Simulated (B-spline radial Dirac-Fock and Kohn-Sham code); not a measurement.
**Subshell photoionisation cross sections of U against photon energy**

System: the U atom, [Rn] 5f3 6d1 7s2.

Input of the calculation (task.json; shells as n, l, electrons):

```json
{"items": [{
  "Z": 92,
  "q": 0,
  "cfg": [[1, 0, 2], [2, 0, 2], [2, 1, 6], [3, 0, 2], [3, 1, 6], [3, 2, 10], [4, 0, 2], [4, 1, 6], [4, 2, 10], [4, 3, 14], [5, 0, 2], [5, 1, 6], [5, 2, 10], [5, 3, 3], [6, 0, 2], [6, 1, 6], [6, 2, 1], [7, 0, 2]],
  "A": 238,
  "rrms": 5.8571,
  "do": ["binding", "quiet", "photo", "scan"],
  "hv": [21.22, 40.81, 60, 80, 100, 150, 200, 300, 400, 600, 800, 1000, 1253.6, 1486.9, 2000, 2984.4, 4000, 5414.7, 6000, 8047.8, 9251.7, 12000, 15000, 17479.3, 22162.9, 30000, 40000, 59318.2, 80000, 100000, 150000, 200000]
}]}
```

Run with: `python xray_run.py task.json out`

Method: a relativistic central-field model (Hartree-Slater potential of the initial state, Latter tail, multipole expansion of the photon field, Dirac-Fock thresholds). Computed with a radial finite-basis atomic code. Values are in kb per electron; a dash marks an energy below the computed threshold. Values for outer subshells far above threshold carry numerical ripple of a few per cent.

```
hν (eV)      2s   2p1/2    2p3/2     3p3/2     4f7/2
    400       –       –        –         –      11.3
    600       –       –        –         –       285
    800       –       –        –         –       196
   1000       –       –        –         –       125
 1253.6       –       –        –         –      72.6
 1486.9       –       –        –         –      46.2
   2000       –       –        –         –      19.7
 2984.4       –       –        –         –      5.53
   4000       –       –        –         –      2.03
 5414.7       –       –        –      12.4     0.679
   6000       –       –        –      10.3     0.463
 8047.8       –       –        –      5.75     0.149
 9251.7       –       –        –      4.29    0.0854
  12000       –       –        –      2.41    0.0296
  15000       –       –        –      1.43    0.0116
17479.3       –       –     5.64     0.983   0.00604
22162.9    2.30    4.29     2.93     0.540   0.00213
  30000    1.34    2.01     1.23     0.242  0.000552
  40000   0.770   0.942    0.523     0.109  0.000151
59318.2   0.338   0.320    0.157    0.0351  2.47e-05
  80000   0.174   0.138   0.0619    0.0144  6.19e-06
 100000   0.104  0.0734   0.0307   0.00733  2.23e-06
 150000  0.0398  0.0231  0.00852   0.00212  3.61e-07
 200000  0.0198  0.0102  0.00346  0.000878  1.03e-07
```

At 200000 eV the multipoles beyond E1 give 28.7 % of 2s, 49.7 % of 2p1/2, 53.3 % of 2p3/2, 52.0 % of 3p3/2, 85.3 % of 4f7/2.
